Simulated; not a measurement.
C₂H₄NO, charge -1, singlet, at a GFN2-xTB geometry (a state made from the parent by changing its charge) (a gas-phase anion, which may not be bound at this level); CASSCF(4,5)/6-31G run with an electronic-structure code.

The input:
Input:
```yaml
crystal:
  periodic: [false, false, false]
  atoms:
    - {symbol: C, position_ang: [-1.31620038, -0.37974608, 0.14081929]}
    - {symbol: C, position_ang: [0.15805858, 0.07018982, -0.02215611]}
    - {symbol: N, position_ang: [0.99850133, -0.90822317, 0.14839619]}
    - {symbol: O, position_ang: [0.37584775, 1.27700911, -0.28951924]}
    - {symbol: H, position_ang: [-1.86463898, -0.18047273, -0.78112645]}
    - {symbol: H, position_ang: [-1.35704852, -1.44229134, 0.36936295]}
    - {symbol: H, position_ang: [-1.78619155, 0.18787683, 0.94542557]}
    - {symbol: H, position_ang: [1.96043858, -0.56628586, 0.03173943]}
basis:
  gaussian:
    orbitals: 6-31G
hamiltonian:
  xc: hf
total_charge: -1
magnetization: {spin_polarized: false}
correlation: {active_space: {window: {electrons: 4, orbitals: 5}}}
```

Task: Write the output that the program gives for this input, abridged.

Result: 
```
Functional definition: HF
589 factors; integrals over basis functions are off by at most 2.2e-4 eV
mean field evaluation 1: about -5637.1565 eV, gradient 3.4e1 eV
mean field evaluation 2: about -5637.1643 eV, gradient 3.4e1 eV
mean field evaluation 4: about -5639.9919 eV, gradient 2.8e0 eV
mean field evaluation 8: about -5640.0172 eV, gradient 3.5e-4 eV
mean field -5640.01722308 eV, -207.2668100070 hartree, gradient 1.8e-6 eV, S^2 0.000000; 0 other end points of the search recorded, 0 dependent functions left out
reference -5640.01722308 eV, -207.2668100070 hartree; 16, 16 occupied and 28, 28 virtual orbitals, 589 factors
state -5641.52862807 eV, -207.3223531161 hartree
Total energy: -5641.52862807 eV, -207.3223531161 hartree
```
